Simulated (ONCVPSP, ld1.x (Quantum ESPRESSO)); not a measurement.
## Pseudopotentials across the periodic table

Generated with ld1.x 7.5 (TM, RRKJ, ultrasoft, PAW), atompaw 4.2 or ONCVPSP 4.0.1. The cutoff is in Ry: for ld1.x and atompaw files where the sum of valence levels is converged to 10 mRy in a Bessel basis, for ONCV files where the hardest occupied wave has 1 mHa per electron of residual kinetic energy. The error is the largest all-electron minus pseudo excitation energy over each file’s own four to seven test configurations (ionisations up to +4, promotions, holes and added fractions of an electron), all of which were solved. The labels leave out finer settings (local radius, basis sizes, second energies), which also bear on the numbers. Spin-polarised tests are not counted. The rows are a selection from randomly drawn settings: files with unsolved tests, undetermined cutoffs or missed reference levels are left out.

A true bound ghost makes a file unfit for plane-wave use even where its test errors are small: the radial tests pick states by their node count and pass the ghost by.

```csv
element,potential,cutoff (Ry),largest error (meV),bound ghosts
Se,"ONCV, PBEsol, non-relativistic, rc 1.50/1.90/1.20 (spd), local smoothed, core correction no, reference 3d10 4s2 4p4, qcut 4.1/4.2/15, projectors 2/1/3",170,+15,none
Tc,"ONCV, Wu-Cohen, scalar-relativistic, rc 2.05/1.20/1.85 (spd), local smoothed, core correction no, reference 4s2 4p6 4d5 5s2, qcut 7.4/5.6/7.6, projectors 2/2/2",175,-313,s
Ir,"PAW, PBEsol, scalar-relativistic, rc 2.75/3.00/2.25 (spd), local smoothed, core correction yes, reference 5d7 6s0.5 6p0",21,-101,s
At,"RRKJ, Wu–Cohen, scalar-relativistic, rc 1.55/1.95 (sp), local p, core correction yes, reference 6s2 6p5",35,-260,none
```

**Question.** Fill in the row for Bi: TM, LDA (PZ), non-relativistic, rc 1.90/2.15/1.60 (spd), local s, core correction no, reference 5d10 6s2 6p0.

**Answer.** cutoff 60 Ry, largest error -378 meV, bound ghosts: none.

**Question.** Fill in the row for S: ONCV, PBE, scalar-relativistic, rc 1.25/1.55 (sp), local smoothed, core correction yes, reference 3s2 3p4, qcut 5.3/4.2, projectors 1/3.

**Answer.** cutoff 25 Ry, largest error +49 meV, bound ghosts: none.

**Question.** Fill in the row for Cm: ONCV, PBE, scalar-relativistic, rc 2.40/2.80/3.55/1.25 (spdf), local smoothed, core correction yes, reference 5f7 6s2 6p6 6d1 7s1.5 7p0.5, qcut 4.3/5.5/5.1/15.2, projectors 2/2/2/1.

**Answer.** cutoff 149 Ry, largest error -91 meV, bound ghosts: s, p.

Time and hardware: 7 timed runs behind this needed 1.1 to 11 s of wall time each (median 4 s), on one thread (processor not recorded).
